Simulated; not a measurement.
Compare A (`C/N=C(\C)[SiH3]`) with its isomer B (`CC(C)=N[SiH3]`).

Program: an electronic-structure code. Geometries: PBE0-D4/def2-TZVP. ΔE: electronic, gas phase. CCSD(T)/CBS is the MP2 limit (def2-TZVPP, def2-QZVPP) plus CCSD(T) − MP2 in def2-TZVPP, frozen cores. DFT in def2-TZVPP. B3LYP here is the variant with VWN-RPA as its local correlation; programs differ in this.

Which isomer does CCSD(T)/CBS put lower? Give the gap. (Best estimate.)

The calculation gave: B, by 90.2 kJ/mol.

Give E(B) − E(A) in kJ/mol with B3LYP-D4, B3LYP, PBE0-D4, PBE-D4, ωB97M-V, CCSD/def2-TZVPP, r2SCAN-D4. (Best estimate.)

Computed: B3LYP-D4 -90.9, B3LYP -90.5, PBE0-D4 -89.4, PBE-D4 -84.0, ωB97M-V -92.4, CCSD/def2-TZVPP -90.9, r2SCAN-D4 -93.2. None reverses the order clearly.

Largest T1 diagnostic: 0.012.

In def2-TZVPP, CCSD(T) changes the Hartree–Fock value by +14.3 kJ/mol (the triples alone add +2.0 kJ/mol) and MP2 changes it by +9.4 kJ/mol. From PBE to PBE0 (25 % exact exchange), in def2-TZVPP and without D4, E(B) − E(A) moves by −5.4 kJ/mol.

Wall times of runs on species here (14 atoms): PBE-D4/def2-TZVPP single point (2 runs), 3.1 to 3.3 s each; CCSD(T)/def2-TZVPP single point (2 runs), 4.3 to 4.8 min each. They ran on 4 threads of Arm Neoverse V1. The hosts were shared with other jobs. The program was a development build.
